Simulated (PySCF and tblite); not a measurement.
Results of a calculation; reference values are marked as such.
System: C₆H₄BClF₂, numbered as in [CH2:1]=[C:2]1[C:3](=[CH2:4])[C:5]([B:6]([F:7])[F:8])=[C:9]1[Cl:10].

For the rotation about the B6–C5 bond (torsion F7–B6–C5–C3 from -180° to 0°, rising): electronic barrier 5.61 kcal/mol, zero-point change -0.13 kcal/mol, thermal and entropy terms at 200 K a further 0.26 kcal/mol (symmetry numbers apart). The minimum is Cs, the saddle Cs. Level: PBE0/pcSseg-1 + D3(BJ) on GFN2-xTB stationary points, with GFN2-xTB thermal terms. Rate constants are transition-state-theory values, counting equivalent paths, without tunnelling. Run with tblite and PySCF.

(1) How many equivalent paths lead out of the minimum?

(2) Work out the rate at 200 K.

Results:

(1) 2: the symmetry number of the minimum is 1, that of the saddle displaced along its mode 1, and the displaced saddle is chiral while the minimum is not, which doubles the count.

(2) ΔG‡ = 5.74 kcal/mol; k_B T/h = 4.2×10¹² s⁻¹; exp(−ΔG‡/RT) = 5.3×10⁻⁷; times 2 gives k = 4.4×10⁶ s⁻¹. Wigner's tunnelling factor for the 56i cm⁻¹ mode would be 1.01.

Run time: the calculation behind this (14 atoms in its input) took 74 s of wall time on one thread of Arm Neoverse V1, with a peak memory of 0.93 GiB. The host was shared with other jobs.
